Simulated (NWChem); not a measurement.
System: InH3SCl2; SMILES of its parts S.[Cl][InH][Cl]

Input file for NWChem:

```
start job
memory heap 200 mb stack 900 mb global 1100 mb
geometry units angstroms noautoz
  In     0.235974     0.118139     0.610991
  H      0.182314     0.258793     2.309607
  Cl    -0.443025     1.862557    -0.849329
  Cl     1.712112    -1.361607    -0.514769
  S     -1.945015    -1.428253    -0.224966
  H     -2.138714    -0.466308    -1.159448
  H     -1.047884    -2.097318    -0.988936
end
basis spherical
  In library def2-svp
  H library def2-svp
  Cl library def2-svp
  S library def2-svp
end
ecp
  In library def2-ecp
end
dft
  xc xtpss03 ctpss03
  iterations 150
  mulliken
end
task dft energy
```

Geometry: optimised at PBE0/def2-SVP. def2 effective core potentials on In; no spin-orbit coupling.

Question: What results follow from this input? (TPSS/def2-SVP with def2 effective core potentials on In.) Quantities: basis functions; energy (Ha); highest occupied level (eV); orbital gap (eV); dipole (D).

Answer: 
| Quantity | Value |
|---|---|
| number of basis functions | 95 |
| energy (Ha) | -1510.21 |
| highest occupied level (eV) | -7.06 |
| orbital gap (eV) | 5.18 |
| dipole (D) | 3.31 |
